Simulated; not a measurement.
All-electron atom: Mg I in [Ne] 3s2.

Calculated with a radial shooting solver on a logarithmic mesh with Libxc functionals: non-relativistic Kohn-Sham, r2SCAN, spin-polarised, spherical densities, point nucleus; meta-GGA in the generalised Kohn-Sham scheme.

Energy parts (hartree):
| part | energy |
|---|---|
| total | -200.04431 |
| kinetic | 199.69107 |
| electron-nucleus | -479.16320 |
| Hartree | 95.83804 |
| exchange-correlation | -16.41021 |

Orbitals (lengths in bohr, moments of r in powers of bohr):
| orbital | occ. | eigenvalue (hartree) | <r^2> | <1/r> | <r^4> |
|---|---|---|---|---|---|
| 1s | 2 | -46.54101 | 0.02309 | 11.59 | 0.001388 |
| 2s | 2 | -3.03966 | 0.5824 | 2.101 | 0.6471 |
| 2p | 6 | -1.77025 | 0.6062 | 1.955 | 0.8749 |
| 3s | 2 | -0.17681 | 11.83 | 0.4126 | 244.0 |
| 3p | 0 | -0.04311 | 21.01 | 0.3060 | 814.3 |

The highest occupied level is 3s at -4.811 eV. The density falls to 0.001 e/bohr^3 at r = 4.55 bohr. Summed over all electrons, <r^2> = 28.50 bohr^2, which gives a Langevin (diamagnetic) susceptibility term of -22.6 x 10^-6 cm^3/mol. The electron density at the nucleus is 1095 e/bohr^3. For comparison, the ionisation energy in NIST's Atomic Spectra Database is 7.646 eV (measured). In exact Kohn-Sham theory the highest level is minus the ionisation energy, but local and semilocal functionals leave it too shallow, through self-interaction and a potential that decays too fast; potentials with the right tail come closer. Virial ratio -V/T = 2.00177.

Cost: the run behind this took 0.15 s (wall time) on one thread (processor not recorded).
